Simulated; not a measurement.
Program: an electronic-structure code.

Input file:

```yaml
crystal:
  lattice:
    - [0.0, 5.43, 5.43]
    - [5.43, 0.0, 5.43]
    - [5.43, 5.43, 0.0]
  atoms:
    - { symbol: Si, position: [0.01196204, -0.03470691, 0.01263778] }
    - { symbol: Si, position: [0.1271881, 0.1068274, 0.12777467] }
    - { symbol: Si, position: [0.01783051, -0.002383, 0.49807877] }
    - { symbol: Si, position: [0.15922252, 0.11292598, 0.61325859] }
    - { symbol: Si, position: [-0.02476557, 0.47536208, -0.02416358] }
    - { symbol: Si, position: [0.10181433, 0.60193583, 0.10245181] }
    - { symbol: Si, position: [0.01197673, 0.51207661, 0.46585623] }
    - { symbol: Si, position: [0.12718635, 0.62730818, 0.60730088] }
    - { symbol: Si, position: [0.49750261, -0.00237483, 0.01842965] }
    - { symbol: Si, position: [0.61271677, 0.11285866, 0.15986833] }
    - { symbol: Si, position: [0.52269287, 0.02282613, 0.52327502] }
    - { symbol: Si, position: [0.64925251, 0.14937963, 0.64986924] }
    - { symbol: Si, position: [0.46515911, 0.51207282, 0.01265381] }
    - { symbol: Si, position: [0.60670338, 0.62730804, 0.12777304] }
    - { symbol: Si, position: [0.49749438, 0.51795646, 0.49807847] }
    - { symbol: Si, position: [0.6127879, 0.65936764, 0.61325733] }
    - { symbol: Ge, position: [0.81241056, 0.31255617, 0.81311336] }
basis:
  ecutwfc: 420.0
kpoints:
  mp_grid: { grid: [2, 2, 2] }
hamiltonian:
  xc: pbe
  pseudopotentials: { kind: paw, paw: { folder: soft_1 } }
scf:
  occupations: { method: gaussian, width: 0.02 }
  lower_state_search: "off"
  max_iter: 100
neb:
  images: 0
  f_tol: 0.05
  max_iterations: 8
  order_check: false
  spring: 0.1
  optimiser: fire
  final_atoms:
    - { symbol: Si, position: [-0.02422001, 0.07329393, -0.02447187] }
    - { symbol: Si, position: [0.12741334, 0.13861917, 0.12716918] }
    - { symbol: Si, position: [0.01825526, -0.01309149, 0.49747975] }
    - { symbol: Si, position: [0.12741684, 0.13860527, 0.60692798] }
    - { symbol: Si, position: [0.01218369, 0.5104839, 0.01194025] }
    - { symbol: Si, position: [0.1023016, 0.69369314, 0.10205958] }
    - { symbol: Si, position: [0.01216598, 0.51047029, 0.46552792] }
    - { symbol: Si, position: [0.15982114, 0.6149924, 0.61267474] }
    - { symbol: Si, position: [0.49771986, -0.01307497, 0.01800036] }
    - { symbol: Si, position: [0.60718222, 0.13858437, 0.12717813] }
    - { symbol: Si, position: [0.49771956, -0.01306991, 0.4974777] }
    - { symbol: Si, position: [0.64973498, 0.05142387, 0.64948275] }
    - { symbol: Si, position: [0.46580983, 0.51044737, 0.01191554] }
    - { symbol: Si, position: [0.61293084, 0.61501135, 0.15953671] }
    - { symbol: Si, position: [0.52313176, 0.43122254, 0.52288877] }
    - { symbol: Si, position: [0.61292284, 0.6150186, 0.61267466] }
    - { symbol: Ge, position: [0.81241041, 0.56349902, 0.81211969] }
```

Launched with:

```bash
$ dft run input.yaml --threads 1 --pin off --max-ram 3072MiB --backend cpu --events-out ev --progress --plain --runs-dir out
```

What happens when this is run?

The program refused the input.

```
Error: invalid value for `neb.images`: must be ≥ 1; got 0
```

Time and hardware: the PBE path search behind this (17 atoms in its input) lasted 0.02 s of wall time on one thread of Arm Neoverse V2. The host was shared with other jobs. The program was a development build.
